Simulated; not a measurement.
Reactions of C₄H₈O₃ (`COCOC(C)=O`).

Computed with an electronic-structure code on PBE0-D4/def2-TZVP structures; ΔE is electronic, products minus reactants. CBS: MP2 limit from def2 TZ/QZ plus the TZ coupled-cluster correction, frozen cores. This one scheme is used for every species. Functionals use def2-TZVPP. B3LYP here is the variant with VWN-RPA as its local correlation; programs differ in this. For Se outer-core shells are correlated without core-valence functions, which leaves a few kJ/mol of doubt a bond. Scalar relativity is left out up to krypton. Each species was taken in one conformer, which may not be the lowest.

```json
{"reaction": "`COCOC(C)=O` + `NBCN` → `CNBCN` + `COCOC=O`", "B3LYP-D4 (eV)": "0.63", "ωB97X-V (eV)": "0.66"}
{"reaction": "`COCOC(C)=O` + `[SiH3]BN[SiH3]` → `CN([SiH3])B[SiH3]` + `COCOC=O`", "B3LYP-D4 (eV)": "0.66", "ωB97X-V (eV)": "0.68"}
{"reaction": "`COCOC(C)=O` + `C[SiH2]O` → `C[SiH2]OC(C)=O` + `COCO`", "B3LYP-D4 (eV)": "0.00", "ωB97X-V (eV)": "0.00"}
{"reaction": "`COCOC(C)=O` + `C[SeH]` → `C[Se]C(C)=O` + `COCO`", "B3LYP-D4 (eV)": "0.28", "ωB97X-V (eV)": "0.40"}
{"reaction": "`COCOC(C)=O` + `CC#N` → `COCCC#N` + `CC(=O)O`", "B3LYP-D4 (eV)": "-0.05", "ωB97X-V (eV)": "-0.06"}
```

Give the CCSD(T)/CBS values in the same order. (Best estimate.)

The program gave: 0.66, 0.67, 0.01, 0.27, -0.10 eV.

Largest T1 diagnostic: 0.015, for `CC(=O)O`.

Wall-clock times of runs on species here (6 to 15 atoms): PBE0-D4/def2-TZVPP single point (14 runs), 0.55 to 4.8 s each on 2 to 4 threads, plus one NVIDIA H100 GPU for 2 of the runs; PBE0-D4/def2-TZVP vibrational analysis (6 runs), 12 s to 3.2 min each on 2 to 4 threads. They ran on various AMD EPYC, Arm Neoverse and Intel Xeon processors (where recorded). Some hosts and some GPUs were shared, so the times are rough. The program was a development build.
